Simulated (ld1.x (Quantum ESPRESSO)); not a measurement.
## Pseudopotential generation for Os (Z = 76): ultrasoft, PBE, scalar-relativistic.

ld1.x (Quantum ESPRESSO) 7.5 input, shortened:

```
&input
   title='Os', zed=76., rel=1, dft='PBE', iswitch=3,
   config='[Xe] 4f14 5d7 6s1 6p0'
 /
 &inputp
   pseudotype=3, tm=.true., lloc=-2, rcloc=1.75,
   nlcc=.true.
 /
6
6S  1  0   1.00   0.00  1.85  2.05  0.0
6S  1  0   0.00   3.60  1.85  2.05  0.0
5P  2  1   6.00   0.00  1.55  2.00  0.0
6P  3  1   0.00   0.00  1.55  2.00  0.0
5D  3  2   7.00   0.00  1.65  2.10  0.0
5D  3  2   0.00   1.20  1.65  2.10  0.0
 &test
   configts(1)='5p6 5d7 6s1 6p0'
 /
```

All-electron outer shells of the reference configuration (PBE, scalar-relativistic, ld1.x):

```csv
shell,level (eV),outermost node (bohr),outermost maximum (bohr)
5s,-89.19,0.51,0.91
4f,-49.54,–,0.40
5p,-48.63,0.55,1.03
6s,-5.43,1.21,2.54
5d,-4.70,0.60,1.38
6p,-0.99,1.45,3.79
```

(1) Is a potential produced?

Results:

(1) No. ld1.x (Quantum ESPRESSO) 7.5 stopped with "run_pseudo: Errors in PS-KS equation": the pseudo-atom solver did not find the valence states with the expected number of nodes, which is the usual sign of a ghost state. Before that it printed "Warning: n=1, l=0 expected 0 nodes, found 1".

Time and hardware: the calculation behind this lasted 0.81 s of wall time on one thread (processor not recorded).
